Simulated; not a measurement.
Charge is removed step by step from the 2p3/2 level of the nobelium ion No91+, starting from [He] 2s2 2p(1/2: 2, 3/2: 4) 3s1. Method: Dirac Kohn-Sham, BLYP, spin-unpolarised, spherical densities, finite nucleus; Fermi nuclear charge, rms radius 5.9 fm (estimated from 0.836 A^(1/3) + 0.57 fm); computed with a radial shooting solver on a logarithmic mesh with Libxc functionals.

removed (e),E - E(0) (eV),eigenvalue (eV),E minus straight line (eV)
0,0.000,-31273,0.000
0.125,3912.8,-31333,-26.366
0.25,7833.2,-31393,-45.206
0.375,11761.1,-31453,-56.516
0.5,15696.6,-31514,-60.293
0.625,19639.5,-31574,-56.533
0.75,23590,-31634,-45.233
0.875,27548,-31695,-26.390
1,31514,-31755,0.000

Removing the whole electron costs 31514 eV by Delta-SCF, against 31273 eV from minus the eigenvalue at the starting occupation. Slater's transition state (half an electron removed) gives 31514 eV. Integrating minus the eigenvalue over the occupation (Janak's theorem) gives 31514 eV. The mean slope of the eigenvalue, de/dn, is 482 eV per electron.

Cost: 9 timed runs behind this needed 0.04 s of wall time each, on one thread (processor not recorded).
